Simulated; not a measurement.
Ionisation ladder of boron, from B I to B V. Each ion is in the ground configuration listed by NIST, and IE = E(next ion) - E(this ion), with E = 0 for the bare nucleus. All-electron calculation, Dirac Kohn-Sham, exchange-only PBE, spin-unpolarised, spherical densities, finite nucleus; open shells fill j = l - 1/2 first; Fermi nuclear charge, rms radius 2.406 fm. Program: a radial shooting solver on a logarithmic mesh with Libxc functionals.

[
 {"species": "B I", "configuration": "[He] 2s2 2p1", "IE, Delta-SCF (eV)": "7.530", "<r> HOMO (bohr)": "2.39", "IE, NIST (eV)": "8.298", "kind": "exp.", "error (eV)": "-0.768"},
 {"species": "B II", "configuration": "[He] 2s2", "IE, Delta-SCF (eV)": "24.630", "<r> HOMO (bohr)": "1.79", "IE, NIST (eV)": "25.155", "kind": "exp.", "error (eV)": "-0.525"},
 {"species": "B III", "configuration": "[He] 2s1", "IE, Delta-SCF (eV)": "37.056", "<r> HOMO (bohr)": "1.65", "IE, NIST (eV)": "37.931", "kind": "exp.", "error (eV)": "-0.875"},
 {"species": "B IV", "configuration": "[He]", "IE, Delta-SCF (eV)": "264.70", "<r> HOMO (bohr)": "0.327", "IE, NIST (eV)": "259.37", "kind": "theory", "error (eV)": "+5.3"},
 {"species": "B V", "configuration": "1s1", "IE, Delta-SCF (eV)": "332.39", "<r> HOMO (bohr)": "0.305", "IE, NIST (eV)": "340.23", "kind": "theory", "error (eV)": "-7.8"}
]

Reference values: NIST Atomic Spectra Database (exp. = measured, semi-emp. = semi-empirical, theory = theoretical value adopted there). The ionisation energy per charge of the ion left behind rises most, in proportion, at B IV ([He]), from 12.352 to 66.176 eV. Against the entries that are not theoretical the mean signed error is -4.5 % and the largest -9.3 %. Spin polarisation and multiplet splitting are left out, so open shells lie too high by an amount that depends on their filling.

Beside tabulated values, note that spin-unpolarised runs miss the spin-polarisation part of the exchange energy of open shells.

Cost: 5 timed runs behind this took 0.02 to 4 s of wall time each (median 0.04 s), on one thread (processor not recorded).
